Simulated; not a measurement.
**A barrier at the coupled-cluster level**

Start structure (CH4F2OSi, singlet), relaxed at PBE0-D4/def2-TZVP:

Si1  (-0.245, 0.201, 0.526)
O2  (1.092, 1.031, 0.916)
C3  (-0.008, -0.642, -1.082)
H4  (0.835, -1.333, -1.031)
F5  (-1.498, 1.178, 0.483)
F6  (-0.591, -0.842, 1.675)
H7  (1.123, 1.526, 1.735)
H8  (-0.902, -1.207, -1.354)
H9  (0.193, 0.087, -1.869)
(Å)

The step: CH₄F₂OSi ([CH3][Si]([OH])([F])[F]) → CH₂F₂Si ([CH2][Si]([F])[F]) + H₂O (still joined by a long Si–O bond); bonds formed: O2–H4; bonds broken: C3–H4; bonds weakened to dative contacts: Si1–O2. Basis: def2-TZVPP and def2-QZVPP; cores frozen in the correlated methods. Extrapolation: Hartree–Fock as exp(−7.88 √X), correlation as X^−2.97. Energies below are by CCSD(T) at an estimated basis limit (MP2 extrapolated from triple and quadruple zeta, plus CCSD(T) − MP2 in triple zeta).

What are the electronic barrier and the energy of the step, from the start structure to the end structure? (To be estimated.)

The calculation gives: Barrier 349.4 kJ/mol; step energy 341.4 kJ/mol (uphill); reverse barrier, their difference, 8.0 kJ/mol. Barrier and step energy count from the start structure, the reverse barrier from the end structure.

The saddle point: One imaginary mode of 314i cm⁻¹.
| pair | start (Å) | saddle (Å) | end (Å) |
| --- | --- | --- | --- |
| O2–H4 | 3.07 | 1.04 | 0.98 |
| Si1–O2 | 1.62 | 1.87 | 1.94 |
| C3–H4 | 1.09 | 1.98 | 2.53 |

Zero-point energy (harmonic, PBE0-D4): ZPE is 150.9 kJ/mol at the start and 140.8 kJ/mol at the saddle, so the barrier goes from 349.4 to 339.3 kJ/mol.

First-order rate constant out of the start structure at 698 K by transition-state theory, with harmonic vibrational free energies alone and no tunnelling: ΔA‡ = 344.9 kJ/mol, so k = (kB T/h) exp(−ΔA‡/kB T) ≈ 10^-13 s⁻¹ (an order of magnitude at best: rotation, the number of equivalent paths and anharmonicity are left out).

No T1 diagnostic of these runs exceeds 0.012.

Labels in which every atom is bracketed show which atoms are joined, not bond orders.

For scale, one of the runs: CCSD(T)/def2-TZVPP, 222 basis functions, launched by `dft run in.yaml --threads 4 --pin off --events-out ev --progress --plain --max-ram 9574MiB`. Time: 97 s of wall clock on 4 CPU threads of an Arm Neoverse V2; the host was shared. Peak host memory: 3.7 GiB.
